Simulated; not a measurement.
The numbers below are computed, except where a source is named.
Polarisability of neutral dubnium, [Rn] 5f14 6d3 7s2, at imaginary frequency. Code: a radial shooting solver on a logarithmic mesh with Libxc functionals. Model: scalar-relativistic Kohn-Sham, exchange-only LDA, spin-unpolarised, spherical densities, finite nucleus; Fermi nuclear charge, rms radius 5.96 fm (estimated from 0.836 A^(1/3) + 0.57 fm). Response by self-consistent Sternheimer equations with the Hartree and adiabatic exchange-only LDA kernel, the relativistic mass of each level held fixed and spin-orbit coupling left out.

w (hartree),alpha1(iw) (bohr^3)
0.00266,93.54
0.0143,91.77
0.0360,84.19
0.0697,71.31
0.118,57.53
0.186,43.95
0.280,31.40
0.413,21.15
0.605,13.67
0.892,8.566
1.35,5.184
2.12,2.946
3.59,1.481
6.94,0.5777
17.5,0.1298

Static values: alpha1 = 93.61 bohr^3 (13.87 angstrom^3; uncoupled 204.0). C6 = 1166, triple-dipole C9 = 69540 atomic units. One-pole (London) frequency 4 C6 / (3 alpha1^2) = 0.177 hartree, against 0.078 for minus the highest occupied eigenvalue. Recommended static value: 42 bohr^3 (Schwerdtfeger and Nagle, 2023 table).

Beside tabulated values, note that spin-unpolarised runs miss the spin-polarisation part of the exchange energy of open shells.

Cost: the calculation behind this needed 1.4 s of wall time on one thread (processor not recorded).
